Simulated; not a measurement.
Kinetic energies: the exact non-interacting value of the Kohn-Sham orbitals and orbital-free approximations, as 100 (|E| - |E exact|)/|E exact|, negative where the magnitude is too small. Species: Au [Xe] 4f14 5d10 6s1; Ce4+ [Xe]. Calculated with a radial shooting solver on a logarithmic mesh with Libxc functionals: non-relativistic Kohn-Sham, exchange-only LDA, spin-polarised, spherical densities, point nucleus. Every spin shell is full or empty, so the densities are truly spherical. Functionals are evaluated on that one density, not self-consistently.

functional            Au     Ce4+
exact (hartree)  17852.6  8555.05
Thomas-Fermi       -4.65    -5.13
LC94               +0.01    +0.01
APBEK              +0.03    +0.05
Perdew 92          -0.69    -0.72
Thakkar            -0.79    -0.68
Pearson            -0.85    -0.93
PG1               +12.44   +14.15
DePristo-Kress     -0.21    -0.17

Run times: of two timed runs behind this, the shorter needed 0.23 s of wall time and the longer 0.33 s, on one thread (processor not recorded).
